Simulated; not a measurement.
These are the eigenvalues of the occupied orbitals of an atom or ion with whole-number occupations (eV). Calculated with a radial shooting solver on a logarithmic mesh with Libxc functionals: Dirac Kohn-Sham, BLYP, spin-unpolarised, spherical densities, finite nucleus; Fermi nuclear charge, rms radius of each element as measured or else 0.836 A^(1/3) + 0.57 fm.

1s1/2: -111261.4
2s1/2: -27372.63
2p1/2: -27003.10
2p3/2: -23845.99

Which element is it, and in what charge state? The configuration may be excited. Open shells, if any, are shared by 2j + 1.

Answer. Z = 87, francium, charge +81: Fr81+ in [He] 2s2 2p2. The list shows which subshells hold electrons but not how many an open one holds; the 1s level, -4088.8 hartree, gives Z - s = 90.4 by -(Z - s)^2/2, which with screening and relativity narrows Z to a few neighbours, and the depths of the outer levels then fix element, charge and occupations together.

Cost: the run behind this needed 0.03 s on one thread (processor not recorded).
